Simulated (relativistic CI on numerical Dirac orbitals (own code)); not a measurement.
# Pa³⁺: 6p photoemission

Computed with this model: Dirac-Coulomb-Breit CI, separate exchange-only KLI orbitals for each configuration, model QED (radiative potential, 1s self-energy scaled to tabulated hydrogen-like ionisation energies), valence Slater integrals scaled by 0.9, multiplet model of photoemission in the sudden approximation; configurations [Rn] 5f2 → [Xe] 4f14 5d10 5f2 6s2 6p5; 300 K; Lorentzian 0.8 eV and Gaussian 0.5 eV FWHM. Energies are those of the free ion, without screening or charge transfer. The energies are binding energies and can lie tens of eV above those of solids. S is read from ⟨S²⟩ = S(S + 1).

free ion: ground-state S = 0.94, centroid 49.45 eV. Peaks (eV, height): 46.3 (100), 55.1 (48), 57.1 (35).

Strongest unbroadened transitions for free ion:

| Energy (eV) | Relative strength |
| --- | --- |
| 44.93 | 46.1 |
| 45.36 | 31.6 |
| 45.86 | 6.0 |
| 46.18 | 100.0 |
| 46.41 | 11.8 |
| 46.57 | 68.0 |
| 47.12 | 4.1 |
| 47.45 | 1.7 |
| 47.47 | 21.4 |
| 47.58 | 2.5 |
| 47.86 | 3.8 |
| 48.62 | 3.4 |
| 48.70 | 5.4 |
| 55.05 | 84.9 |
| 55.92 | 2.8 |
| 56.70 | 11.1 |
| 57.11 | 47.3 |
| 57.58 | 6.4 |
